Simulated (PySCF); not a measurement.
## Telling isomers of C7H10 apart by NMR

- spin–spin couplings from B3LYP/pcJ-1 (spin–dipole term left out of most H,H and C,H couplings)
- GFN2-xTB structure
- PBE0/pcSseg-1 with gauge-including orbitals
- run in PySCF
- non-relativistic, one computed conformer, gas phase, rapidly exchanging positions averaged

Shifts are taken against calculated references (same method and geometry level): $^{1}$H (σref 31.72), $^{13}$C (σref 186.93) against TMS. Multiplet labels drop J under 1 Hz and among equivalent protons, and merge close values. Unscaled 3J(H,H) run several per cent high. Where no couplings were computed, multiplicities follow the n + 1 count of equivalent neighbours, and m marks all less simple cases (inequivalent or close neighbours, rings, F or P nearby). Shifts are as computed. Against solution values, carbons near 30 ppm lie about +3 ppm off and those near 130 ppm about +5 ppm. Of 1211 compounds with measured shifts, 218 miss one by over three times the rms of a fit or turn the order of signals round; such compounds aren't used in these exercises. Across acyclic CH2–CH2 and CH–CH2 bonds, 3J(H,H) assumes equally populated rotamers.

(1) Tabulate the signals of `C=C[C@H](C)C#CC`, `C=C1C=C1CCC`, `C=CCC(=C)C=C`, `CC1=CC=C(C)C1` and their relative energies.

(2) What is the quickest way to tell C=CCC(=C)C=C from CC1=CC=C(C)C1?

(3) What is the quickest way to tell C=C[C@H](C)C#CC from CC1=CC=C(C)C1?

(4) What is the quickest way to tell C=C1C=C1CCC from CC1=CC=C(C)C1?

Answers

(1) 
```json
{"SMILES": "C=C[C@H](C)C#CC", "carbon types": "2×C 2×CH 1×CH2 2×CH3", "δC": "151.3, 119.6, 88.1, 84.9, 35.6, 25.2, 4.8", "δH": "5.99 (m, 1H), 5.29 (m, 1H), 5.17 (m, 1H), 2.93 (m, 1H), 1.97 (s, 3H), 1.24 (d, 3H)", "E rel. (kcal/mol)": "40.9"}
{"SMILES": "C=C1C=C1CCC", "carbon types": "2×C 1×CH 3×CH2 1×CH3", "δC": "156.0, 133.0, 127.5, 62.3, 32.5, 24.4, 16.6", "δH": "7.70 (qd, 1H), 3.89 (dd, 1H), 3.84 (t, 1H), 2.51 (td, 2H), 1.79 (sext, 2H), 1.17 (t, 3H)", "E rel. (kcal/mol)": "54.4"}
{"SMILES": "C=CCC(=C)C=C", "carbon types": "1×C 2×CH 4×CH2", "δC": "153.2, 150.4, 145.6, 124.7, 124.4, 122.5, 44.3", "δH": "6.54 (m, 1H), 5.98 (m, 1H), 5.74 (m, 1H), 5.50 (m, 1H), 5.50 (m, 1H), 5.38 (m, 1H), 5.36 (m, 1H), 5.25 (m, 1H), 3.20 (d, 2H)", "E rel. (kcal/mol)": "30.4"}
{"SMILES": "CC1=CC=C(C)C1", "carbon types": "2×C 2×CH 1×CH2 2×CH3", "δC": "151.2, 135.2, 51.1, 19.6", "δH": "6.22 (s, 2H), 2.64 (s, 2H), 2.17 (s, 6H)", "E rel. (kcal/mol)": "0.0"}
```

Energies are electronic energies at PBE0/pcSseg-1 on these geometries, without zero-point or thermal terms, each for the one conformer computed, which needn't be the lowest.

(2) Count the carbon signals: 7 against 4. The first has a terminal =CH2 carbon at 124.7 ppm, the second an allylic methyl carbon (CH3) at 19.6 ppm. Their most deshielded carbons lie at 153.2 and 151.2 ppm.

(3) Count the carbon signals: 7 against 4. The first has a terminal =CH2 carbon at 119.6 ppm, the second a fully substituted alkene carbon (C) at 151.2 ppm. Their most deshielded carbons lie at 151.3 and 151.2 ppm.

(4) Count the carbon signals: 7 against 4. The first has an sp3 CH2 at 24.4 ppm, the second an allylic sp3 CH2 at 51.1 ppm. Their most deshielded carbons lie at 156.0 and 151.2 ppm. In the proton spectra the most deshielded non-exchanging signals are 7.70 (qd, J = 2.9, 1.6 Hz, 1H) and 6.22 (s, 2H).

Wall times with 17 atoms in the input: PBE0/pcSseg-1 NMR shielding (4 runs), 15 to 38 s each; B3LYP/pcJ-1 indirect spin-spin coupling, 75 s. They ran on one thread of Intel Xeon Platinum 8175M or Intel Xeon Platinum 8488C (where recorded). This isn't a like-for-like benchmark. Some hosts were shared with other jobs, which can slow a run.
